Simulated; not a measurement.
Results of a calculation; reference values are marked as such.
Problem. These are the eigenvalues of the occupied orbitals of an atom or ion with whole-number occupations (eV). Code: a radial shooting solver on a logarithmic mesh with Libxc functionals. Model: scalar-relativistic Kohn-Sham, PBEsol, spin-polarised, spherical densities, finite nucleus; Fermi nuclear charge, rms radius of each element as measured or else 0.836 A^(1/3) + 0.57 fm.

1s up: -134742.3
1s down: -134742.2
2s up: -27925.07
2s down: -27922.03
2p up: -23263.17
2p down: -23260.48
3s up: -9140.635
3s down: -9138.919
3p up: -7853.785
3p down: -7851.910
3d up: -6845.812
3d down: -6843.135
4s up: -4096.503
4s down: -4089.865
4p up: -3635.115
4p down: -3628.627
4d up: -3236.745
4d down: -3230.191

Which element is it, and in what charge state? The configuration may be excited. Open shells, if any, are filled with parallel spins first.

Solution. Z = 97, berkelium, charge +53: Bk53+ in [Kr] 4d8. The list shows which subshells hold electrons but not how many an open one holds; the 1s level, -4951.7 hartree, gives Z - s = 99.5 by -(Z - s)^2/2, which with screening and relativity narrows Z to a few neighbours, and the depths of the outer levels then fix element, charge and occupations together.

The calculation behind this took 0.2 s on one thread (processor not recorded).
